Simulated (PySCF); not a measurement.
Isomers of C5H13N2PSi, mass 160.059 u with the commonest isotopes. Level of theory: PBE0/pcSseg-1 in PySCF (dipole) on a GFN2-xTB geometry, gas phase. One conformer each, none proved a minimum here; rigid rotors.

**Question.** Order these by radius of gyration √(Σ m r²/M), smallest first.
A. `[CH3:1][CH2:2][C@H:3]([C:4]#[N:5])[CH2:6][NH:7][SiH2:8][PH2:9]` with C1–C2–C3–C4 -63°, C2–C3–C6–N7 -59°, C3–C6–N7–Si8 -69°, C6–N7–Si8–P9 -28°, N7–Si8–P9–H -75° and -168°
B. `[CH3:1][SiH2:2][P:3]1[N:4]([CH3:5])[CH:6]=[CH:7][N:8]1[CH3:9]` with C1–Si2–P3–N4 -102°, Si2–P3–N4–C5 131°, P3–N4–C6–C7 -7°, C6–C7–N8–C9 -139°, Si2–P3–N8–C7 87°
C. `[CH2:1]=[N:2][Si@:3]([NH2:4])([PH2:5])[CH:6]1[CH2:7][CH2:8][CH2:9]1` with C1–N2–Si3–N4 122°, N2–Si3–N4–H -178° and 45°, N2–Si3–P5–H 33° and -60°, N2–Si3–C6–C7 -105°, Si3–C6–C7–C8 -102°, C6–C7–C8–C9 -13°, C7–C8–C9–C6 13°, Si3–C6–C9–C8 102°

**Answer.** B (2.192 Å), C (2.236 Å), A (2.533 Å).

**Question.** Order these by dipole moment, smallest first.
A. `[CH3:1][CH2:2][C@H:3]([C:4]#[N:5])[CH2:6][NH:7][SiH2:8][PH2:9]` with C1–C2–C3–C4 -63°, C2–C3–C6–N7 -59°, C3–C6–N7–Si8 -69°, C6–N7–Si8–P9 -28°, N7–Si8–P9–H -75° and -168°
B. `[CH3:1][SiH2:2][P:3]1[N:4]([CH3:5])[CH:6]=[CH:7][N:8]1[CH3:9]` with C1–Si2–P3–N4 -102°, Si2–P3–N4–C5 131°, P3–N4–C6–C7 -7°, C6–C7–N8–C9 -139°, Si2–P3–N8–C7 87°
C. `[CH2:1]=[N:2][Si@:3]([NH2:4])([PH2:5])[CH:6]1[CH2:7][CH2:8][CH2:9]1` with C1–N2–Si3–N4 122°, N2–Si3–N4–H -178° and 45°, N2–Si3–P5–H 33° and -60°, N2–Si3–C6–C7 -105°, Si3–C6–C7–C8 -102°, C6–C7–C8–C9 -13°, C7–C8–C9–C6 13°, Si3–C6–C9–C8 102°

**Answer.** C (0.91 D), B (1.33 D), A (4.63 D).

**Question.** Order these by out-of-plane moment Σ m c² = (Ia + Ib − Ic)/2, largest first.
A. `[CH3:1][SiH2:2][P:3]1[N:4]([CH3:5])[CH:6]=[CH:7][N:8]1[CH3:9]` with C1–Si2–P3–N4 -102°, Si2–P3–N4–C5 131°, P3–N4–C6–C7 -7°, C6–C7–N8–C9 -139°, Si2–P3–N8–C7 87°
B. `[CH3:1][CH2:2][C@H:3]([C:4]#[N:5])[CH2:6][NH:7][SiH2:8][PH2:9]` with C1–C2–C3–C4 -63°, C2–C3–C6–N7 -59°, C3–C6–N7–Si8 -69°, C6–N7–Si8–P9 -28°, N7–Si8–P9–H -75° and -168°
C. `[CH2:1]=[N:2][Si@:3]([NH2:4])([PH2:5])[CH:6]1[CH2:7][CH2:8][CH2:9]1` with C1–N2–Si3–N4 122°, N2–Si3–N4–H -178° and 45°, N2–Si3–P5–H 33° and -60°, N2–Si3–C6–C7 -105°, Si3–C6–C7–C8 -102°, C6–C7–C8–C9 -13°, C7–C8–C9–C6 13°, Si3–C6–C9–C8 102°

**Answer.** C (109.80 u·Å²), B (90.02 u·Å²), A (86.10 u·Å²).

```
               SMILES  point group  Ia (u·Å²)  Ib (u·Å²)  Ic (u·Å²)      κ  μa (D)  μb (D)  μc (D)
  C[SiH2]P1N(C)C=CN1C           C1     334.94     519.97     682.72  -0.40    1.16    0.56    0.30
 C=N[Si@](N)(P)C1CCC1           C1     333.31     576.77     690.49  -0.63    0.16    0.75    0.49
CC[C@H](C#N)CN[SiH2]P           C1     310.90     805.98     936.85  -0.84    2.46    3.91    0.27
```

Timing: 3 timed runs behind this (PBE0/pcSseg-1 NMR shielding; inputs of 22 atoms) needed 58 s to 1.7 min of wall time each, on one thread of Arm Neoverse N1 or Arm Neoverse V1. The hosts were shared, so the times are rough.
